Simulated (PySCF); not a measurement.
Order these species by their calculated properties.

Species are written as SMILES; each is one conformer at its optimised geometry, gas phase, non-relativistic unless stated. Electronic properties by PySCF.

Dipoles, sizes and rotational constants follow the conformer. The torsions of the flexible species, by atom-mapped SMILES:
- `[O:1]=[CH:2][c:3]1[cH:4][p:5][cH:6][cH:7][c:8]1[CH:9]1[CH2:10][CH2:11]1`: O1–C2–C3–C4 -3°, C7–C8–C9–C10 112°
- `[CH3:1][C@@H:2]([C:3](=[O:4])[CH2:5][SiH3:6])[S:7]([CH3:8])(=[O:9])=[O:10]`: C1–C2–C3–O4 -162°, C2–C3–C5–Si6 178°, C1–C2–S7–C8 167°
- `[CH2:1]=[CH:2][SiH2:3][O:4][SiH2:5][SiH:6]([CH3:7])[CH3:8]`: C1–C2–Si3–O4 -150°, C2–Si3–O4–Si5 43°, Si3–O4–Si5–Si6 -44°, O4–Si5–Si6–C7 67°
- `[CH3:1][S:2][SiH2:3][C:4]([SiH3:5])([SiH3:6])[CH:7]=[O:8]`: C1–S2–Si3–C4 179°, S2–Si3–C4–Si5 70°, Si3–C4–C7–O8 -119°
- `[CH:1]#[C:2][C:3](=[O:4])[N:5]=[CH2:6]`: C2–C3–N5–C6 -101°
- `[CH:1]#[C:2][C@@H:3]1[CH2:4][C@H:5]1[O:6][Si:7]([CH3:8])([OH:9])[OH:10]`: C4–C5–O6–Si7 157°, C5–O6–Si7–C8 -69°, H–O9–Si7–O6 -26°, H–O10–Si7–O6 175°
- `[CH3:1][N:2]1[CH2:3][CH2:4][Si@@:5]1([NH2:6])[CH2:7][CH2:8][C:9]#[N:10]`: C4–Si5–C7–C8 46°, Si5–C7–C8–C9 176°, H–N6–Si5–C4 -42°, H–N6–Si5–C4 164°
- `[CH2:1]=[CH:2][P:3]([CH2:4][CH3:5])[N:6]([SiH3:7])[SiH3:8]`: C1–C2–P3–C4 45°, C2–P3–C4–C5 170°, C2–P3–N6–Si7 137°
- `[CH3:1][S:2]/[C:3]([F:4])=[CH:5]/[F:6]`: C1–S2–C3–F4 5°
- `[CH3:1][C:2]([CH3:3])([SiH3:4])[C:5](=[O:6])[SiH2:7][SiH3:8]`: C1–C2–C5–O6 30°, C2–C5–Si7–Si8 93°
- `[CH2:1]=[CH:2][C:3](=[O:4])[C:5]#[N:6]`: C1–C2–C3–O4 0°

The conformers of `ClC[C@]12C=C[C@@H]3[C@H](C=C1)[C@@H]32` and `C[SiH](C)P1CCSCC1` aren't listed.

(1) Rank by HOMO energy, lowest first (PBE0/pcSseg-1 at GFN2-xTB geometries).
A. `CS[SiH2]C([SiH3])([SiH3])C=O`
B. `ClC[C@]12C=C[C@@H]3[C@H](C=C1)[C@@H]32`
C. `C#CC(=O)N=C`
D. `O=CC1=C(C2CC2)C=CP=C1`
E. `C[C@@H](C(=O)C[SiH3])S(C)(=O)=O`
F. `C[SiH](C)P1CCSCC1`
G. `C=C[SiH2]O[SiH2][SiH](C)C`

(2) Rank by dipole moment, highest first (PBE0/pcSseg-1 at GFN2-xTB geometries).
A. `C=C[SiH2]O[SiH2][SiH](C)C`
B. `O[Si](C)(O[C@@H]1C[C@H]1C#C)O`
C. `CS/C(F)=C/F`
D. `C=CP(CC)N([SiH3])[SiH3]`
E. `C#CC(=O)N=C`
F. `C(C#N)C[Si@]1(N(CC1)C)N`
G. `O=CC([SiH2]SC)([SiH3])[SiH3]`

(3) Rank by smallest rotational constant, lowest first (GFN2-xTB).
A. `[SiH3]N([SiH3])P(C=C)CC`
B. `CS/C(F)=C/F`
C. `CS[SiH2]C([SiH3])([SiH3])C=O`
D. `CC(C)([SiH3])C(=O)[SiH2][SiH3]`
E. `C=CC(=O)C#N`
F. `C#CC(=O)N=C`

(4) Give the two extremes of that set in cm⁻¹.

(5) Rank by HOMO–LUMO gap, lowest first (PBE0/pcSseg-1 at GFN2-xTB geometries).
A. `CC(C)([SiH3])C(=O)[SiH2][SiH3]`
B. `C([SiH2]O[SiH2][SiH](C)C)=C`
C. `ClC[C@]12C=C[C@@H]3[C@H](C=C1)[C@@H]32`
D. `C#CC(=O)N=C`
E. `O=Cc1cpccc1C1CC1`
F. `C[SiH](C)P1CCSCC1`

Answers

(1) E (-7.99 eV), C (-7.80 eV), G (-7.61 eV), D (-7.27 eV), A (-7.08 eV), B (-6.62 eV), F (-6.35 eV).

(2) F (4.88 D), E (3.96 D), G (2.92 D), C (2.19 D), A (1.42 D), D (1.17 D), B (0.69 D).

(3) C (0.574 GHz), D (0.636 GHz), A (0.801 GHz), B (1.353 GHz), E (1.972 GHz), F (2.125 GHz).

(4) `CS[SiH2]C([SiH3])([SiH3])C=O`: 0.0191 cm⁻¹; `C#CC(=O)N=C`: 0.0709 cm⁻¹.

(5) E (5.01 eV), A (5.37 eV), D (6.28 eV), C (6.45 eV), F (6.89 eV), B (7.00 eV).

Cost: 13 timed runs behind this (inputs of 9 to 24 atoms) needed 6 s to 2.8 min of wall time each (median 77 s), on one thread of various AMD EPYC, Arm Neoverse and Intel Xeon processors (where recorded). Some hosts were shared with other jobs, which can slow a run.
